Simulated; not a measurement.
All-electron atom: Rn in [Rn].

Method: scalar-relativistic Kohn-Sham, PBE, spin-polarised, spherical densities, finite nucleus; Fermi nuclear charge, rms radius 5.6915 fm; hard spherical wall at 7 bohr; computed with a radial shooting solver on a logarithmic mesh with Libxc functionals.

Energy parts (eV):
part                       energy
total                  -640756.80
kinetic                 734211.52
electron-nucleus      -1607160.69
Hartree                 243606.38
exchange-correlation    -11414.00

Orbitals (lengths in bohr, moments of r in powers of bohr; r(max) is where P^2 peaks; r(90%) holds 90 % of the orbital's charge):
orbital  occ.  eigenvalue (eV)   <1/r>    r(max)  r(90%)
1s          2        -98551.59   109.2  0.009128  0.0277
2s          2        -17947.66   25.70   0.05343  0.0985
2p          6        -15225.62   22.18   0.04490  0.0947
3s          2        -4401.667   9.515    0.1508   0.239
3p          6        -3631.531   8.506    0.1519   0.248
3d         10        -2891.861   7.949    0.1239   0.233
4s          2        -1049.089   4.123    0.3375   0.510
4p          6        -796.8099   3.679    0.3577   0.552
4d         10        -519.0971   3.318    0.3622   0.592
4f         14        -216.4252   2.951    0.3208   0.639
5s          2        -201.1605   1.790    0.7199    1.09
5p          6        -127.5318   1.543    0.8008    1.25
5d         10         -46.0153   1.221    0.9349    1.59
6s          2         -21.6193  0.6943     1.648    2.70
6p          6          -7.5040  0.5177     2.065    3.65
7s          0           1.6424  0.2968     4.240    5.54
6d          0           3.5364  0.3090     3.672    5.32
5f          0           8.5950  0.2934     4.379    5.57

The highest occupied level is 6p at -7.504 eV. The pressure on the wall is 0.424 GPa. Summed over all electrons, <r^2> = 75.13 bohr^2, which gives a Langevin (diamagnetic) susceptibility term of -59.5 x 10^-6 cm^3/mol.

Time and hardware: the calculation behind this needed 0.28 s of wall time on one thread (processor not recorded).
